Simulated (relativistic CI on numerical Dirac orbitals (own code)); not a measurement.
Energy levels of Lr84+

Method of calculation: Dirac-Coulomb-Breit CI, orbitals from a KLI potential per configuration, a model potential for QED, unscaled Slater integrals (own radial code, finite nucleus).

Configuration list (outside the closed core [Ne]): 3s²3p⁶3d, 3s²3p⁵3d², 3s3p⁶3d², 3s²3p⁶4s, 3s²3p⁶4p, 3s²3p⁶4d, 3s²3p⁵3d4s, 3s²3p⁶4f, 3s²3p⁵3d4p, 3s²3p⁵3d4d, 3s²3p⁵3d4f, 3s3p⁶3d4s, 3s²3p⁶5s, 3s²3p⁶5p, 3s3p⁶3d4p, 3s²3p⁶5d, 3p⁶3d²4p, 3s²3p⁶5f, 3s²3p⁶5g, 3s3p⁶3d4d, 3p⁶3d³, 3p⁵3d⁴, 3p⁵3d³4s, 3p⁶3d²4s, 3p⁵3d²4s², 3p⁶3d²4d, 3p⁵3d³4d, 3p⁵3d²4s4d. Double excitations out of closed p, d and f shells are left out; levels of such configurations are missing from the list, as are those of other unlisted configurations, and high levels can miss mixing partners. These lack a partner that the ground configuration has and come out too high: 3s²3p⁵3d4p, 3s²3p⁵3d4f.

The lowest level is 3s²3p⁶3d ²D3/2, with 100 % of that term; Hund's rules for 3s²3p⁶3d give ²D with J = 3/2, in agreement.

```
No.  Configuration  Term     J   E (eV)    %  Landé g  Lifetime (s)       jj configuration (%)
  1       3s²3p⁶3d    ²D   3/2     0.00  100    0.772                              3d3/2 (100)
  2       3s²3p⁶3d    ²D   5/2   357.53  100    1.175      3.98e-09                3d5/2 (100)
  3      3s²3p⁵3d²   ⁴D°   3/2   395.09   33    0.914      1.29e-10      3p3/2^3 3d3/2^2 (100)
  4      3s²3p⁵3d²   ⁴D°   1/2   403.06   74    0.184      1.84e-11       3p3/2^3 3d3/2^2 (99)
  5      3s²3p⁵3d²   ⁴F°   5/2   405.67   31    0.977      3.61e-11      3p3/2^3 3d3/2^2 (100)
  6      3s²3p⁵3d²   ²G°   7/2   406.67   36    0.998      8.40e-05      3p3/2^3 3d3/2^2 (100)
  7      3s²3p⁵3d²   ²P°   3/2   447.02   37    1.292      7.57e-11      3p3/2^3 3d3/2^2 (100)
  8      3s²3p⁵3d²   ⁴D°   5/2   742.44   48    1.217      1.02e-09  3p3/2^3 3d3/2 3d5/2 (100)
  9      3s²3p⁵3d²   ⁴G°   9/2   746.84   69    1.146      2.82e-09  3p3/2^3 3d3/2 3d5/2 (100)
 10      3s²3p⁵3d²   ⁴F°   7/2   753.71   49    1.202      3.59e-11  3p3/2^3 3d3/2 3d5/2 (100)
 11      3s²3p⁵3d²   ⁴D°   3/2   761.20   49    1.084      9.40e-12   3p3/2^3 3d3/2 3d5/2 (99)
 12      3s²3p⁵3d²   ²H°  11/2   762.36   77    1.106      7.35e-06  3p3/2^3 3d3/2 3d5/2 (100)
 13      3s²3p⁵3d²   ⁴P°   5/2   762.94   40    1.206      2.77e-11  3p3/2^3 3d3/2 3d5/2 (100)
 14      3s²3p⁵3d²   ²G°   7/2   765.97   42    1.078      1.78e-10  3p3/2^3 3d3/2 3d5/2 (100)
 15      3s²3p⁵3d²   ²S°   1/2   778.15   37    1.596      1.83e-10  3p3/2^3 3d3/2 3d5/2 (100)
 16      3s²3p⁵3d²   ²G°   7/2   783.90   35    1.091      7.35e-11  3p3/2^3 3d3/2 3d5/2 (100)
 17      3s²3p⁵3d²   ⁴D°   5/2   787.03   51    1.240      6.49e-11  3p3/2^3 3d3/2 3d5/2 (100)
 18      3s²3p⁵3d²   ²G°   9/2   790.32   65    1.073      1.24e-07  3p3/2^3 3d3/2 3d5/2 (100)
 19      3s²3p⁵3d²   ⁴S°   3/2   793.69   39    1.454      6.93e-11  3p3/2^3 3d3/2 3d5/2 (100)
 20      3s²3p⁵3d²   ²D°   3/2   821.81   48    0.862      1.94e-13   3p3/2^3 3d3/2 3d5/2 (99)
 21      3s²3p⁵3d²   ²F°   5/2   829.19   80    0.876      1.73e-13   3p3/2^3 3d3/2 3d5/2 (99)
 22      3s²3p⁵3d²   ²P°   1/2   837.84   74    0.605      1.64e-13   3p3/2^3 3d3/2 3d5/2 (99)
 23      3s²3p⁵3d²   ⁴G°  11/2  1102.21   77    1.204      2.12e-09      3p3/2^3 3d5/2^2 (100)
 24      3s²3p⁵3d²   ²D°   5/2  1116.68   53    1.189      9.85e-11      3p3/2^3 3d5/2^2 (100)
 25      3s²3p⁵3d²   ⁴F°   9/2  1119.04   52    1.189      2.00e-09      3p3/2^3 3d5/2^2 (100)
 26      3s²3p⁵3d²   ²F°   7/2  1125.49   51    1.219      1.60e-12      3p3/2^3 3d5/2^2 (100)
 27      3s²3p⁵3d²   ²P°   1/2  1137.60   60    1.073      2.03e-10      3p3/2^3 3d5/2^2 (100)
 28      3s²3p⁵3d²   ²F°   7/2  1158.38   48    1.166      5.27e-13       3p3/2^3 3d5/2^2 (99)
 29      3s²3p⁵3d²   ²P°   3/2  1173.91   50    1.256      4.87e-12      3p3/2^3 3d5/2^2 (100)
 30      3s²3p⁵3d²   ²D°   5/2  1189.40   59    1.151      1.46e-13       3p3/2^3 3d5/2^2 (99)
```

Energies count from the lowest computed level; ° marks odd parity; lifetimes are radiative, by E1, M1, E2, M2, E3 decay to levels of this space only. Filled j subshells are mostly left out of the jj labels.

The mean weight of the leading LS term, summed over parents, in these 30 levels is 55 %, and that of the leading jj configuration (from the same eigenvectors) 100 %, so jj coupling describes them better and the LS labels are nominal.

At this charge energies of transitions that change n are usually good to better than 1 %, and those within a shell (Δn = 0) to a few per cent.

LS names give the leading component of a level, which can be under half, so a name can repeat, a term be missing and a line seem to break the LS rules.

Cost: the calculation behind this took 2.1 s on one thread of Intel Xeon 6975P-C (Granite Rapids). The host was shared with other jobs, which can slow a run.
